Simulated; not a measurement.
Species: Db V. Configuration: [Hg] 5f14 6p5.5 6d1.5 (fractional occupations, a model configuration). Calculated with a radial shooting solver on a logarithmic mesh with Libxc functionals: Dirac Kohn-Sham, LDA (Slater exchange, Perdew-Wang correlation), spin-unpolarised, spherical densities, finite nucleus; open shells fill j = l - 1/2 first; Fermi nuclear charge, rms radius 5.96 fm (estimated from 0.836 A^(1/3) + 0.57 fm).

Normalised radial functions P(r) = r R(r) (large component), r in bohr:

r           6p3/2    6d3/2
0.002507   0.0109   0.0004
0.003398   0.0182   0.0008
0.004605   0.0298   0.0015
0.006191   0.0472   0.0029
0.008391   0.0730   0.0058
0.01137    0.1078   0.0116
0.01529    0.1474   0.0220
0.02072    0.1834   0.0411
0.02808    0.1924   0.0727
0.03776    0.1448   0.1163
0.05117    0.0170   0.1657
0.06935   -0.1594   0.1907
0.09324   -0.2626   0.1460
0.1264    -0.1476  -0.0011
0.1713     0.1730  -0.1921
0.2302     0.3634  -0.2539
0.312      0.0944  -0.0530
0.4229    -0.4126   0.2811
0.5731    -0.4477   0.3737
0.7706     0.1633   0.0545
1.044      0.8333  -0.4576
1.415      0.9716  -0.7927
1.903      0.6532  -0.7880
2.579      0.2617  -0.5228
3.495      0.0573  -0.2201
4.699      0.0062  -0.0543
6.369      0.0002  -0.0061

6p3/2: eigenvalue -71.726 eV, 4 radial nodes at r = 0.0528, 0.147, 0.330, 0.723 bohr, <r> = 1.45 bohr, 90 % of the charge inside 2.07 bohr. 6d3/2: eigenvalue -40.014 eV, 3 radial nodes at r = 0.126, 0.328, 0.797 bohr, <r> = 1.89 bohr, 90 % of the charge inside 2.77 bohr.

The run behind this needed 0.31 s of wall time on one thread (processor not recorded).
